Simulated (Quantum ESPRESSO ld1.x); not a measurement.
Values are calculated unless marked as measured or tabulated.
All-electron atom: Np II in [Rn] 5f4 6d1 7s1.

Level of theory: Dirac Kohn-Sham, relativistic LDA (MacDonald-Vosko exchange, VWN5 correlation), spin-unpolarised, spherical densities, point nucleus; open shells are shared between the two j in proportion to 2j + 1 (ld1.x of Quantum ESPRESSO 7.5).

Energy parts (hartree):
total: -28794.27
kinetic: 35382.22
electron-nucleus: -74482.45
Hartree: 10708.34
exchange-correlation: -402.38

Orbitals (lengths in bohr, moments of r in powers of bohr; <r^-3> diverges for s and p1/2; r(90%) holds 90 % of the orbital's charge):
orbital     occ.  eigenvalue (hartree)  <r^-3>  r(90%)      <r^2>   <1/r>
1s1/2          2              -4336.57       -  0.0250  0.0002559   124.8
2s1/2          2              -814.169       -  0.0884   0.003763   31.60
2p1/2          2              -785.406       -  0.0765   0.002590   31.45
2p3/2          4              -639.228   36350  0.0902   0.003752   23.00
3s1/2          2              -206.602       -   0.215    0.02433   11.49
3p1/2          2              -193.550       -   0.207    0.02183   11.37
3p3/2          4              -159.723    9063   0.232    0.02792   9.132
3d3/2          4              -139.216    1620   0.207    0.02089   9.044
3d5/2          6              -132.352    1241   0.215    0.02251   8.595
4s1/2          2              -53.1645       -   0.452     0.1125   4.928
4p1/2          2              -47.2658       -   0.455     0.1121   4.813
4p3/2          4              -38.3817    2406   0.506     0.1394   4.038
4d3/2          4              -29.0204   404.6   0.513     0.1381   3.864
4d5/2          6              -27.3829   301.4   0.528     0.1468   3.706
4f5/2          6              -15.0115   75.11   0.534     0.1393   3.447
4f7/2          8              -14.5787   70.20   0.542     0.1435   3.388
5s1/2          2              -12.0929       -   0.924     0.4793   2.199
5p1/2          2              -9.77819       -   0.968     0.5196   2.086
5p3/2          4              -7.63093   579.1    1.08     0.6473   1.796
5d3/2          4              -4.24713   80.80    1.23     0.8152   1.576
5d5/2          6              -3.92609   59.28    1.27     0.8701   1.515
5f5/2    1.71429              -0.41107   6.610    2.23      2.347  0.9776
5f7/2    2.28571              -0.37517   5.979    2.32      2.515  0.9497
6s1/2          2              -2.05238       -    2.05      2.322  0.9270
6p1/2          2              -1.37802       -    2.32      2.918  0.8203
6p3/2          4              -1.02580   90.54    2.68      3.865  0.6976
6d3/2        0.4              -0.31303   5.927    4.33      9.316  0.4515
6d5/2        0.6              -0.29030   4.116    4.56      10.28  0.4281
7s1/2          1              -0.35598       -    5.29      15.16  0.3413

The highest occupied level is 6d5/2 at -7.899 eV. Summed over all electrons, <r^2> = 78.71 bohr^2, which gives a Langevin (diamagnetic) susceptibility term of -62.3 x 10^-6 cm^3/mol.

Time and hardware: the run behind this took 1.3 s of wall time on one thread (processor not recorded).
